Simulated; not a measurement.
Db2+, configuration [Rn] 5f14 6d1.5 7s1.5 (fractional occupations, a model configuration).

Method: Dirac Kohn-Sham, PBE, spin-unpolarised, spherical densities, point nucleus; open shells are shared between the two j in proportion to 2j + 1; computed with a radial shooting solver on a logarithmic mesh with Libxc functionals.

Energy parts (hartree):
| part | energy |
|---|---|
| total | -39792.1599 |
| kinetic | 53906.5278 |
| electron-nucleus | -107493.6147 |
| Hartree | 14412.8849 |
| exchange-correlation | -617.9579 |

Orbitals (lengths in bohr, moments of r in powers of bohr; r(90%) holds 90 % of the orbital's charge):
1s1/2: occ. 2; eigenvalue (hartree) -5947.260; r(90%) 0.0208; small-component weight 1.76e-01
2s1/2: occ. 2; eigenvalue (hartree) -1172.288; r(90%) 0.0727; small-component weight 4.28e-02
2p1/2: occ. 2; eigenvalue (hartree) -1133.758; r(90%) 0.0621; small-component weight 4.29e-02
2p3/2: occ. 4; eigenvalue (hartree) -854.7004; r(90%) 0.0784; small-component weight 3.38e-02
3s1/2: occ. 2; eigenvalue (hartree) -308.3664; r(90%) 0.177; small-component weight 1.49e-02
3p1/2: occ. 2; eigenvalue (hartree) -291.1281; r(90%) 0.169; small-component weight 1.49e-02
3p3/2: occ. 4; eigenvalue (hartree) -224.6278; r(90%) 0.199; small-component weight 1.22e-02
3d3/2: occ. 4; eigenvalue (hartree) -199.3632; r(90%) 0.177; small-component weight 1.21e-02
3d5/2: occ. 6; eigenvalue (hartree) -187.1701; r(90%) 0.185; small-component weight 1.15e-02
4s1/2: occ. 2; eigenvalue (hartree) -85.02423; r(90%) 0.367; small-component weight 5.69e-03
4p1/2: occ. 2; eigenvalue (hartree) -77.02335; r(90%) 0.367; small-component weight 5.57e-03
4p3/2: occ. 4; eigenvalue (hartree) -58.57919; r(90%) 0.424; small-component weight 4.54e-03
4d3/2: occ. 4; eigenvalue (hartree) -46.54089; r(90%) 0.423; small-component weight 4.32e-03
4d5/2: occ. 6; eigenvalue (hartree) -43.38524; r(90%) 0.438; small-component weight 4.09e-03
4f5/2: occ. 6; eigenvalue (hartree) -27.53134; r(90%) 0.425; small-component weight 3.74e-03
4f7/2: occ. 8; eigenvalue (hartree) -26.63024; r(90%) 0.433; small-component weight 3.65e-03
5s1/2: occ. 2; eigenvalue (hartree) -20.88514; r(90%) 0.726; small-component weight 2.05e-03
5p1/2: occ. 2; eigenvalue (hartree) -17.50610; r(90%) 0.750; small-component weight 1.93e-03
5p3/2: occ. 4; eigenvalue (hartree) -12.52309; r(90%) 0.869; small-component weight 1.53e-03
5d3/2: occ. 4; eigenvalue (hartree) -7.72632; r(90%) 0.956; small-component weight 1.29e-03
5d5/2: occ. 6; eigenvalue (hartree) -7.00332; r(90%) 0.996; small-component weight 1.21e-03
6s1/2: occ. 2; eigenvalue (hartree) -3.75311; r(90%) 1.57; small-component weight 5.27e-04
6p1/2: occ. 2; eigenvalue (hartree) -2.68609; r(90%) 1.74; small-component weight 4.35e-04
6p3/2: occ. 4; eigenvalue (hartree) -1.84033; r(90%) 2.12; small-component weight 2.94e-04
5f5/2: occ. 6; eigenvalue (hartree) -1.59039; r(90%) 1.38; small-component weight 7.47e-04
5f7/2: occ. 8; eigenvalue (hartree) -1.46773; r(90%) 1.42; small-component weight 7.11e-04
7s1/2: occ. 1.5; eigenvalue (hartree) -0.77563; r(90%) 3.91; small-component weight 8.57e-05
6d3/2: occ. 0.6; eigenvalue (hartree) -0.73928; r(90%) 3.13; small-component weight 1.41e-04
6d5/2: occ. 0.9; eigenvalue (hartree) -0.68296; r(90%) 3.32; small-component weight 1.24e-04

The highest occupied level is 6d5/2 at -18.584 eV. The density falls to 0.001 e/bohr^3 at r = 4.18 bohr.

Cost: the run behind this took 0.27 s (wall time) on one thread (processor not recorded).
